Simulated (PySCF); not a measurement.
Isomers of [C7H7]+ (charge +1), one GFN2-xTB conformer each. Single-point energies are computed at PBE0/pcSseg-1 (PySCF, gas phase, no added dispersion term), electronic only.

Problem. Rank them by PBE0/pcSseg-1 energy, lowest first (kcal/mol).
A. `[CH2:1]=[CH:2][C@@H:3]1[CH2:4][c+:5]2[cH:6][c:7]21` (charge +1) with C1–C2–C3–C4 -143°
B. `[CH:1]#[C:2][C:3]1=[CH:4][CH2:5][C+:6]1[CH3:7]` (charge +1) with C3–C4–C5–C6 28°, C4–C5–C6–C7 133°, C2–C3–C6–C5 -169°
C. `[CH2:1]=[CH:2][c:3]1[cH:4][c+:5]1[CH:6]=[CH2:7]` (charge +1) with C1–C2–C3–C4 180°, C4–C5–C6–C7 0°
D. `c1ccccc[cH+]1`
E. `[CH2+]c1ccccc1`

Solution. D (0.0), E (10.1), C (56.0), B (77.6), A (126.1).

As drawn, the highest has a three-membered ring and a four-membered ring, which the lowest lacks. GFN2-xTB itself gives, in the same order: 0.0, 9.3, 58.6, 59.2, 110.5. Both levels put the same isomer lowest; measured from each level's own lowest isomer, the values differ by up to 18.4 kcal/mol (C#CC1=CC[C+]1C: 59.2 against 77.6).

Problem. Which frontier levels and rotational constants go with these structures?

Solution. 
| SMILES | HOMO (eV, PBE0/pcSseg-1) | LUMO (eV) | A, B, C (MHz) |
| --- | --- | --- | --- |
| c1ccc[cH+]cc1 | -13.89 | -7.80 | 3790, 3788, 1894 |
| [CH2+]c1ccccc1 | -12.99 | -8.99 | 5437, 2790, 1844 |
| C=Cc1c[c+]1C=C | -12.71 | -7.31 | 6779, 1549, 1261 |
| C#CC1=CC[C+]1C | -12.88 | -7.12 | 5307, 2029, 1562 |
| C=C[C@@H]1C[c+]2cc21 | -12.41 | -7.77 | 7175, 1977, 1704 |

Time and hardware: 5 timed runs behind this (PBE0/pcSseg-1 NMR shielding; inputs of 14 atoms) took 12 to 19 s of wall time each (median 17 s), on one thread of Intel Xeon Platinum 8375C (where recorded). Some hosts were shared with other jobs.
